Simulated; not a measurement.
PBE against PBE0 for Ge2H6O2 (SMILES [OH][GeH2][GeH2][OH]), multiplicity 1. Each level is taken at its own relaxed geometries (where no basis is named, def2-TZVP; DFT functionals carry a dispersion term only where D3 is named).

The structure compared is the lowest at PBE0 among those that both levels reach and that pass the checks made (modes over 15 cm⁻¹, clear bonding, no singlet with degenerate open orbitals and, where defined, T1 under 0.022 for singlets or 0.03 for open shells and <S²> within 0.1 of the pure value). Its geometry at PBE0:

```xyz
10

O      0.1430     1.7583     0.1914
Ge    -0.8575     0.5234    -0.6564
Ge     0.3933    -1.4092     0.1383
O      1.4814    -0.6897     1.3522
H     -0.1961     2.6533     0.1293
H     -0.8216     0.8002    -2.1743
H     -2.3171     0.6416    -0.1677
H      1.2333    -2.0794    -0.9660
H     -0.4721    -2.4704     0.8400
H      1.4133     0.2719     1.3132
```
Charge 0, spin multiplicity 1.

```tsv
quantity	PBE	PBE0	PBE − PBE0
[OH][GeH2][GeH2][OH] (C1) above [OH][GeH2][GeH2][OH] (C1) [sorted bond angles differing by up to 8°; O–Ge–Ge–O torsions 170° against 9°] (kcal/mol)	1.3	1.3	+0.1
mean Ge–Ge bond (Å)	2.451	2.435	+0.016
mean Ge–H bond (Å)	1.553	1.542	+0.012
mean O–Ge bond (Å)	1.818	1.792	+0.026
mean O–H bond (Å)	0.975	0.962	+0.013
highest mode (cm⁻¹)	3737	3902	-165
harmonic zero-point energy (kcal/mol)	35.83	37.30	-1.47
```

Energy differences are electronic, without zero-point terms. The ab initio and DFT runs are restricted. Only some starts were tried; other isomers or loose complexes may lie lower. Modes are matched by rank, not by symmetry. 

PBE0 is itself an approximate functional, so these are differences between two approximations. Differences are taken before rounding.
Bonds are judged by distance (1.2 times the sum of covalent radii, 1.32 for bridging hydrogen, 1.5 where pieces are held stiffly; atoms across a flat four-ring of two O, N, S or halogen bridges, and doubly bridged s-block atoms, are not joined).
